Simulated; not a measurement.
`F[SiH2]C(F)[SiH3]` + `CSCS` → `CSCS[SiH3]` + `FC[SiH2]F`  (ligand exchange at the Si–C bond)

Calculated with an electronic-structure code (gas phase, PBE0-D4/def2-TZVP geometries, no zero-point term in ΔE). CCSD(T)/CBS adds triple-zeta CCSD(T) − MP2 to the extrapolated MP2 energy (def2 sets, frozen cores). DFT in def2-TZVPP. B3LYP here is the variant with VWN-RPA as its local correlation; programs differ in this. Each species was taken in one conformer, which may not be the lowest.

`F[SiH2]C(F)[SiH3]`:

```xyz
11

F     0.614   -1.772    1.496
Si    1.224   -1.034    0.212
C    -0.199   -0.192   -0.693
F     0.362    0.368   -1.861
Si   -1.113    1.161    0.270
H     1.864   -2.049   -0.658
H     2.213   -0.031    0.671
H    -0.927   -0.952   -1.007
H    -0.144    2.195    0.714
H    -2.147    1.780   -0.596
H    -1.749    0.525    1.452
```

`CSCS`:

Cartesian coordinates in Å:
```
C 1.366 -0.487 0.623
S 0.800 0.939 -0.307
C -0.771 0.319 -0.913
S -2.025 -0.086 0.331
H 1.580 -1.331 -0.036
H 2.284 -0.192 1.131
H 0.621 -0.773 1.366
H -1.151 1.077 -1.598
H -0.626 -0.603 -1.481
H -2.079 1.136 0.884
```

`CSCS[SiH3]`:

Cartesian coordinates in Å:
```
C -0.323 1.945 0.450
S -1.384 0.627 -0.147
C -0.900 -0.705 0.949
S 0.842 -1.236 0.861
Si 1.107 -1.294 -1.258
H -0.585 2.229 1.470
H -0.481 2.798 -0.210
H 0.724 1.642 0.405
H -1.549 -1.544 0.694
H -1.079 -0.434 1.991
H 1.312 0.043 -1.867
H -0.035 -1.981 -1.912
H 2.351 -2.090 -1.427
```

`FC[SiH2]F`:

```xyz
8

F     0.056   -1.653    1.017
C     0.423   -0.874   -0.072
Si   -0.337    0.844    0.029
F    -1.917    0.752   -0.194
H     0.114   -1.392   -0.987
H     1.518   -0.798   -0.090
H     0.238    1.672   -1.061
H    -0.094    1.449    1.358
```

```
             level  ΔE (kcal/mol)  difference from CCSD(T)/CBS
            PBE-D4          -17.1                          0.0
         r2SCAN-D4          -17.2                         -0.1
           PBE0-D4          -17.7                         -0.6
          B3LYP-D4          -16.7                          0.4
           ωB97X-V          -16.4                          0.7
           ωB97M-V          -16.6                          0.5
            B2PLYP          -16.3                          0.8
               PBE          -16.3                          0.8
            r2SCAN          -17.0                          0.1
              PBE0          -17.0                          0.1
             B3LYP          -15.3                          1.8
     HF/def2-TZVPP          -16.1                          1.0
    MP2/def2-TZVPP          -18.2                         -1.1
SCS-MP2/def2-TZVPP          -17.2                         -0.1
   CCSD/def2-TZVPP          -16.2                          0.9
CCSD(T)/def2-TZVPP          -16.5                          0.6
     HF/def2-QZVPP          -16.0                          1.1
    MP2/def2-QZVPP          -18.5                         -1.4
SCS-MP2/def2-QZVPP          -17.5                         -0.4
      HF/CBS(def2)          -16.0                          1.1
     MP2/CBS(def2)          -18.7                         -1.6
    CCSD/CBS(def2)          -16.7                          0.4
       CCSD(T)/CBS          -17.1                            0
```

Largest T1 diagnostic among the species: 0.012.

The D4 term adds −1.3 kcal/mol with B3LYP and −0.7 kcal/mol with PBE0; it sums over pairs of atoms, weighted by their polarisabilities, and B3LYP, whose exchange is more repulsive, gets the larger term.

CCSD(T)/CBS has its own doubt, a few kJ/mol and more with outer-core shells, so smaller differences from it don't rank the levels.

Wall times of runs on species here (8 to 13 atoms): PBE-D4/def2-TZVPP single point (4 runs), 2.6 to 4.3 s each; B3LYP-D4/def2-TZVPP single point (4 runs), 4 to 9.5 s each; B97M-V/def2-TZVPP single point (3 runs), 8 to 16 s each; wB97M-V/def2-TZVPP single point (4 runs), 12 to 21 s each; MP2/def2-QZVPP single point (4 runs), 18 to 45 s each; PBE0-D4/def2-TZVP vibrational analysis (3 runs), 1.7 to 3.7 min each. They ran on 2 to 4 threads of Arm Neoverse V1 (where recorded). Some hosts were shared with other jobs. The program was a development build.
